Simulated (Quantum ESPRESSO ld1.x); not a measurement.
Values are calculated unless marked as measured or tabulated.
These are the eigenvalues of the occupied orbitals of an atom or ion with whole-number occupations (hartree). Level of theory: Dirac Kohn-Sham, revPBE, spin-unpolarised, spherical densities, point nucleus (ld1.x of Quantum ESPRESSO 7.5).

1s1/2: -4978.16
2s1/2: -952.832
2p1/2: -920.063
2p3/2: -726.278
3s1/2: -245.403
3p1/2: -230.613
3p3/2: -185.214
3d3/2: -162.609
3d5/2: -153.768
4s1/2: -64.9086
4p1/2: -58.1417
4p3/2: -45.9326
4d3/2: -35.4208
4d5/2: -33.2335
4f5/2: -19.3857
4f7/2: -18.7862
5s1/2: -14.9358
5p1/2: -12.1931
5p3/2: -9.09552
5d3/2: -5.12675
5d5/2: -4.66752
6s1/2: -2.29415
6p1/2: -1.49288
6p3/2: -1.01894
5f5/2: -0.41133
5f7/2: -0.35223
7s1/2: -0.33854

Which element is it, and in what charge state? The configuration may be excited. Open shells, if any, fill j = l - 1/2 first.

Answer. Z = 98, californium, charge +1: Cf+ in [Rn] 5f10 7s1. The list shows which subshells hold electrons but not how many an open one holds; the 1s level, -4978.2 hartree, gives Z - s = 99.8 by -(Z - s)^2/2, which with screening and relativity narrows Z to a few neighbours, and the depths of the outer levels then fix element, charge and occupations together.

The run behind this needed 2.1 s on one thread (processor not recorded).
